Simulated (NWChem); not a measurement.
System: BPH6; SMILES of its parts B.P

Input file for NWChem:

```
start job
memory heap 200 mb stack 900 mb global 1100 mb
geometry units angstroms noautosym nocenter noautoz
  B      0.000000     0.000000    -1.363729
  H      0.762684     0.907148    -1.654109
  H      0.404271    -1.114077    -1.654109
  H     -1.166955     0.206929    -1.654109
  P      0.000000     0.000000     0.557940
  H      1.230544    -0.218160     1.225484
  H     -0.804204    -0.956603     1.225484
  H     -0.426340     1.174762     1.225484
end
basis spherical
  B library 6-31g*
  H library 6-31g*
  P library 6-31g*
end
dft
  xc xpbe96 cpbe96
  iterations 150
end
property
  efieldgrad
end
task dft property
```

Parts of the log:

```
             Northwest Computational Chemistry Package (NWChem) 7.3.0
             --------------------------------------------------------

                             Geometry "geometry" -> ""
                             -------------------------

 Output coordinates in angstroms (scale by  1.889725989 to convert to a.u.)

  No.       Tag          Charge          X              Y              Z
 ---- ---------------- ---------- -------------- -------------- --------------
    1 B                    5.0000     0.00000000     0.00000000    -1.36372900
    2 H                    1.0000     0.76268400     0.90714800    -1.65410900
    3 H                    1.0000     0.40427100    -1.11407700    -1.65410900
    4 H                    1.0000    -1.16695500     0.20692900    -1.65410900
    5 P                   15.0000     0.00000000     0.00000000     0.55794000
    6 H                    1.0000     1.23054400    -0.21816000     1.22548400
    7 H                    1.0000    -0.80420400    -0.95660300     1.22548400
    8 H                    1.0000    -0.42634000     1.17476200     1.22548400

 Effective nuclear repulsion energy (a.u.)      59.1582682980

  pbe96 is a nonlocal functional; adding pw91lda local functional.
                              NWChem Property Module
                              ----------------------

  itol2e modified to match energy
  convergence criterion.

                                 NWChem DFT Module
                                 -----------------

 Summary of "ao basis" -> "ao basis" (spherical)
 ------------------------------------------------------------------------------
       Tag                 Description            Shells   Functions and Types
 ---------------- ------------------------------  ------  ---------------------
 B                           6-31g*                  6       14   3s2p1d
 H                           6-31g*                  2        2   2s
 P                           6-31g*                  8       18   4s3p1d

  itol2e modified to match energy
  convergence criterion.

            General Information
            -------------------
          SCF calculation type: DFT
          Wavefunction type:  closed shell.
          No. of atoms     :     8
          No. of electrons :    26
           Alpha electrons :    13
            Beta electrons :    13
          Charge           :     0
          Spin multiplicity:     1
          Use of symmetry is: off; symmetry adaption is: off
          Maximum number of iterations: 150
          AO basis - number of functions:    44
                     number of shells:    26
          Convergence on energy requested:  1.00D-07
          Convergence on density requested:  1.00D-05
          Convergence on gradient requested:  5.00D-04

              XC Information
              --------------
          PerdewBurkeErnzerhof Exchange Functional  1.000
            Perdew 1991 LDA Correlation Functional  1.000 local
           PerdewBurkeErnz. Correlation Functional  1.000 non-local

             Grid Information
             ----------------
          Grid used for XC integration:  fine
          Radial quadrature: Mura-Knowles
          Angular quadrature: Lebedev.
          Tag              B.-S. Rad. Rad. Pts. Rad. Cut. Ang. Pts.
          ---              ---------- --------- --------- ---------
          B                   0.85       70           9.0       590
          H                   0.35       60          10.0       590
          P                   1.00      123           8.0       770
          Grid pruning is: on
          Number of quadrature shells:   553
          Spatial weights used:  Erf1

      Superposition of Atomic Density Guess
      -------------------------------------

 Sum of atomic energies:        -368.14561059

      Non-variational initial energy
      ------------------------------

 Total energy =    -369.080148
 1-e energy   =    -623.953564
 2-e energy   =     195.715147
 HOMO         =      -0.374752
 LUMO         =       0.112176

   convergence    iter        energy       DeltaE   RMS-Dens  Diis-err
 ---------------- ----- ----------------- --------- --------- ---------
 d= 0,ls=0.0,diis     1   -369.4909953283 -4.29D+02  2.42D-02  2.43D-01
 d= 0,ls=0.0,diis     2   -369.4946426598 -3.65D-03  1.61D-02  1.71D-01
 d= 0,ls=0.0,diis     3   -369.5284517363 -3.38D-02  3.56D-03  2.30D-02
 d= 0,ls=0.0,diis     4   -369.5327008765 -4.25D-03  7.36D-04  7.94D-04
 d= 0,ls=0.0,diis     5   -369.5328428754 -1.42D-04  2.20D-04  5.50D-05
  Resetting Diis
 d= 0,ls=0.0,diis     6   -369.5328515377 -8.66D-06  6.94D-05  5.09D-06
 d= 0,ls=0.0,diis     7   -369.5328525885 -1.05D-06  4.98D-06  1.00D-08
 d= 0,ls=0.0,diis     8   -369.5328525896 -1.07D-09  2.51D-06  4.70D-09

         Total DFT energy =     -369.532852589600
      One electron energy =     -625.521725605326
           Coulomb energy =      226.123289275324
    Exchange-Corr. energy =      -29.292684557627
 Nuclear repulsion energy =       59.158268298029

 Numeric. integr. density =       25.999999811018

                       DFT Final Molecular Orbital Analysis
                       ------------------------------------

 Vector   11  Occ=2.000000D+00  E=-2.788863D-01
              MO Center=  6.1D-07, -1.5D-06, -7.3D-01, r^2= 2.7D+00
   Bfn.  Coefficient  Atom+Function         Bfn.  Coefficient  Atom+Function
  ----- ------------  ---------------      ----- ------------  ---------------
    29      0.435489  5 P  pz                 5     -0.288003  1 B  pz
    26     -0.262941  5 P  s                 33      0.219714  5 P  pz
     6      0.177610  1 B  s                 25     -0.168882  5 P  pz
    30     -0.159719  5 P  s                 16      0.138763  2 H  s
    18      0.138764  3 H  s                 20      0.138763  4 H  s

 Vector   12  Occ=2.000000D+00  E=-2.583285D-01
              MO Center=  2.9D-01, -4.1D-02, -1.3D+00, r^2= 2.1D+00
   Bfn.  Coefficient  Atom+Function         Bfn.  Coefficient  Atom+Function
  ----- ------------  ---------------      ----- ------------  ---------------
     4      0.367886  1 B  py                16      0.242018  2 H  s
    18     -0.237466  3 H  s                 15      0.229582  2 H  s
    17     -0.225264  3 H  s                 42      0.154801  7 H  s
     8      0.153787  1 B  py                44     -0.151885  8 H  s
    32      0.088287  5 P  py                41      0.077147  7 H  s

 Vector   13  Occ=2.000000D+00  E=-2.583284D-01
              MO Center= -2.9D-01,  4.1D-02, -1.3D+00, r^2= 2.1D+00
   Bfn.  Coefficient  Atom+Function         Bfn.  Coefficient  Atom+Function
  ----- ------------  ---------------      ----- ------------  ---------------
     3      0.367887  1 B  px                20     -0.276831  4 H  s
    19     -0.262606  4 H  s                 40     -0.177064  6 H  s
     7      0.153786  1 B  px                18      0.142357  3 H  s
    16      0.134474  2 H  s                 17      0.135041  3 H  s
    15      0.127564  2 H  s                 44      0.091058  8 H  s

[...]

          -----------------------
          Electric field gradient
          -----------------------

 1 a.u. = 0.324123 10**(16) esu/cm**3  ( or statvolts/cm**2 ) = 0.97174 10**(22) v/m**2

 ------------------------------------------------------------
   Atom      X         Y         Z
 ------------------------------------------------------------
    1 B    0.00000   0.00000  -2.57707
 ------------------------------------------------------------

 Electric field gradient in molecular frame (a.u.)
         XX             YY             ZZ             XY             XZ             YZ
 ------------------------------------------------------------------------------------------
        0.099927       0.099926      -0.199854      -0.000000       0.000000       0.000000

 Principal components (a.u.) and orientation
 of principal axis w.r.t. absolute frame                      Asymmetry parameter eta
 --------------------------------------------------------------------------------------
       -0.199854       0.099927       0.099926                       0.000004

       -0.000000       0.984029       0.178008
       -0.000000      -0.178008       0.984029
        1.000000       0.000000       0.000000

 ------------------------------------------------------------
   Atom      X         Y         Z
 ------------------------------------------------------------
    2 H    1.44126   1.71426  -3.12581
 ------------------------------------------------------------

 Electric field gradient in molecular frame (a.u.)
         XX             YY             ZZ             XY             XZ             YZ
 ------------------------------------------------------------------------------------------
       -0.012734      -0.061856       0.074590      -0.140887       0.042853       0.050971

 Principal components (a.u.) and orientation
 of principal axis w.r.t. absolute frame                      Asymmetry parameter eta
 --------------------------------------------------------------------------------------
       -0.196655       0.105717       0.090938                       0.075150

        0.624970       0.765422       0.153435
        0.743349      -0.643529       0.182491
       -0.238423      -0.000005       0.971161

 ------------------------------------------------------------
   Atom      X         Y         Z
 ------------------------------------------------------------
    3 H    0.76396  -2.10530  -3.12581
 ------------------------------------------------------------

 Electric field gradient in molecular frame (a.u.)
         XX             YY             ZZ             XY             XZ             YZ
 ------------------------------------------------------------------------------------------
        0.072436      -0.147027       0.074590       0.091715       0.022715      -0.062598

 Principal components (a.u.) and orientation
 of principal axis w.r.t. absolute frame                      Asymmetry parameter eta
 --------------------------------------------------------------------------------------
       -0.196656       0.105717       0.090939                       0.075150

       -0.331274       0.940023       0.081329
        0.912914       0.341111      -0.224123
        0.238423       0.000000       0.971161

 ------------------------------------------------------------
   Atom      X         Y         Z
 ------------------------------------------------------------
    4 H   -2.20523   0.39104  -3.12581
 ------------------------------------------------------------

 Electric field gradient in molecular frame (a.u.)
         XX             YY             ZZ             XY             XZ             YZ
 ------------------------------------------------------------------------------------------
       -0.171588       0.096998       0.074590       0.049173      -0.065569       0.011627

 Principal components (a.u.) and orientation
 of principal axis w.r.t. absolute frame                      Asymmetry parameter eta
 --------------------------------------------------------------------------------------
       -0.196656       0.105717       0.090938                       0.075150

        0.956244       0.174600      -0.234760
       -0.169565       0.984639       0.041630
        0.238423      -0.000001       0.971161

 ------------------------------------------------------------
   Atom      X         Y         Z
 ------------------------------------------------------------
    5 P    0.00000   0.00000   1.05435
 ------------------------------------------------------------

 Electric field gradient in molecular frame (a.u.)
         XX             YY             ZZ             XY             XZ             YZ
 ------------------------------------------------------------------------------------------
       -0.376330      -0.376333       0.752663       0.000001      -0.000000       0.000001

 Principal components (a.u.) and orientation
 of principal axis w.r.t. absolute frame                      Asymmetry parameter eta
 --------------------------------------------------------------------------------------
        0.752663      -0.376333      -0.376330                       0.000004

       -0.000000      -0.366048       0.930596
        0.000001       0.930596       0.366048
        1.000000      -0.000001      -0.000000

 ------------------------------------------------------------
   Atom      X         Y         Z
 ------------------------------------------------------------
    6 H    2.32539  -0.41226   2.31583
 ------------------------------------------------------------

 Electric field gradient in molecular frame (a.u.)
         XX             YY             ZZ             XY             XZ             YZ
 ------------------------------------------------------------------------------------------
       -0.113689       0.079394       0.034295       0.035342      -0.110562       0.019601

 Principal components (a.u.) and orientation
 of principal axis w.r.t. absolute frame                      Asymmetry parameter eta
 --------------------------------------------------------------------------------------
       -0.179052       0.093392       0.085659                       0.043186

        0.871334      -0.458589       0.174565
       -0.154476       0.081302       0.984646
        0.465740       0.884921       0.000000

 ------------------------------------------------------------
   Atom      X         Y         Z
 ------------------------------------------------------------
    7 H   -1.51973  -1.80772   2.31583
 ------------------------------------------------------------

 Electric field gradient in molecular frame (a.u.)
         XX             YY             ZZ             XY             XZ             YZ
 ------------------------------------------------------------------------------------------
        0.000516      -0.034811       0.034295      -0.101278       0.072256       0.085949

 Principal components (a.u.) and orientation
 of principal axis w.r.t. absolute frame                      Asymmetry parameter eta
 --------------------------------------------------------------------------------------
       -0.179051       0.093392       0.085659                       0.043186

        0.569448       0.299701       0.765447
        0.677359       0.356501      -0.643499
       -0.465740       0.884922       0.000003

 ------------------------------------------------------------
   Atom      X         Y         Z
 ------------------------------------------------------------
    8 H   -0.80567   2.21998   2.31583
 ------------------------------------------------------------

 Electric field gradient in molecular frame (a.u.)
         XX             YY             ZZ             XY             XZ             YZ
 ------------------------------------------------------------------------------------------
        0.061730      -0.096026       0.034295       0.065936       0.038306      -0.105550

 Principal components (a.u.) and orientation
 of principal axis w.r.t. absolute frame                      Asymmetry parameter eta
 --------------------------------------------------------------------------------------
       -0.179052       0.093392       0.085660                       0.043186

       -0.301886       0.158885       0.940011
        0.831836      -0.437801       0.341145
        0.465740       0.884921      -0.000000
```

Level: PBE/6-31G* (spherical d). Coordinates come from a PBE0/def2-SVP optimisation. NWChem prints the field gradient with the sign opposite to the second derivative of the potential.
